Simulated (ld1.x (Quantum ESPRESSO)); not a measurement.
# Building the RRKJ potential for polonium (Po) (PBE, scalar-relativistic).

polonium, norm-conserving RRKJ (Kleinman–Bylander form), made with ld1.x (Quantum ESPRESSO) 7.5 (PBE, scalar-relativistic). Core [Xe] 4f14 5d10, reference 6s2 6p4. Waves: 6s (bound): rc 1.50 bohr; 6d channel at 0.25 Ry: rc 1.85 bohr; 6p (bound): rc 2.30 bohr. Local part: the p channel. Core correction: a·sin(br)/r model core inside 1.45 bohr.

All-electron outer shells of the reference configuration (PBE, scalar-relativistic, ld1.x):

```json
{"shell": "5p", "level (eV)": "-106.19", "outermost node (bohr)": "0.47", "outermost maximum (bohr)": "0.83"}
{"shell": "5d", "level (eV)": "-33.23", "outermost node (bohr)": "0.50", "outermost maximum (bohr)": "0.99"}
{"shell": "6s", "level (eV)": "-16.91", "outermost node (bohr)": "0.96", "outermost maximum (bohr)": "1.79"}
{"shell": "6p", "level (eV)": "-5.62", "outermost node (bohr)": "1.11", "outermost maximum (bohr)": "2.30"}
```

(1) Does this generation succeed?

Results:

(1) No. ld1.x (Quantum ESPRESSO) 7.5 stopped with "compute_chi: n is too large": the Bessel-function wave could not be built (negative determinant in compute_phi), and the routine for χ then failed on it.

The run behind this lasted 0.13 s of wall time on one thread (processor not recorded).
